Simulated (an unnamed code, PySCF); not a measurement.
Species: InH, charge 0, multiplicity 3. This triplet is an excited state (the ground state of InH is a closed-shell singlet), and the electron affinities below are those of the triplet. 
Structure (B3LYP-D3(BJ)/def2-TZVP (unnamed code) minimum search):
```
In
H 1 1.8026
```
Charge 0, spin multiplicity 3.

Quantity: vertical electron affinity (to the doublet state of charge -1; a negative value means that the extra electron is unbound and the number depends on the basis; each state is the SCF solution reached for its spin), in eV. Cores are frozen in MP2, double hybrids, RPA and coupled cluster. Open shells: UHF or UKS. Spin-orbit coupling is left out. Frozen are the shells of the preceding noble gas and the d and f shells that filled before the atom's block. Past Kr the def2 sets carry scalar-relativistic core potentials. Anions need diffuse functions: plain sets have none, and the def2-D sets add few, on some elements no p functions. Basis-set limits of correlation are two-point, X^-3; Hartree-Fock from the larger set. [CCSD(T)-MP2]/basis is that difference in the basis named.

| level | program | vertical electron affinity (eV) |
|---|---|---|
| HF/def2-TZVPPD | unnamed code | 1.19 |
| HF/def2-QZVPPD | unnamed code | 1.22 |
| SVWN5/def2-TZVPD | unnamed code | ? |
| PBE/def2-TZVPD | unnamed code | 2.23 |
| r2SCAN/def2-TZVPD | unnamed code | 2.16 |
| M06-2X/def2-TZVPD | PySCF | 2.05 |
| wB97X-V/def2-TZVPD | unnamed code | 2.23 |
| wB97X/def2-TZVPD | unnamed code | 2.47 |
| B2PLYP/def2-TZVPD | unnamed code | 2.13 |
| MP2/def2-TZVPPD | unnamed code | 1.87 |
| MP2/CBS(def2-TZVPPD,def2-QZVPPD) | unnamed code | 1.98 |
| RI-MP2/def2-TZVPPD | unnamed code | 1.87 |
| RI-MP2/def2-QZVPPD | unnamed code | 1.95 |
| RI-MP2/CBS(def2-TZVPPD,def2-QZVPPD) | unnamed code | 1.98 |
| SCS-MP2/def2-SVPD | unnamed code | ? |
| CCSD/def2-SVPD | unnamed code | 1.81 |
| CCSD/def2-QZVPPD | unnamed code | ? |
| RI-MP2/CBS(def2-TZVPPD,def2-QZVPPD)+[CCSD(T)-MP2]/def2-SVPD | unnamed code | ? |
| RI-MP2/CBS(def2-TZVPPD,def2-QZVPPD)+[CCSD(T)-MP2]/def2-QZVPPD | unnamed code | 2.13 |
| CCSD(T)/CBS(def2-TZVPPD,def2-QZVPPD) | unnamed code | ? |

Task: What belongs in the gaps?

Result: 
- SVWN5/def2-TZVPD, vertical electron affinity (eV): 2.42
- SCS-MP2/def2-SVPD, vertical electron affinity (eV): 1.72
- CCSD/def2-QZVPPD, vertical electron affinity (eV): 2.06
- RI-MP2/CBS(def2-TZVPPD,def2-QZVPPD)+[CCSD(T)-MP2]/def2-SVPD, vertical electron affinity (eV): 2.15
- CCSD(T)/CBS(def2-TZVPPD,def2-QZVPPD), vertical electron affinity (eV): 2.11
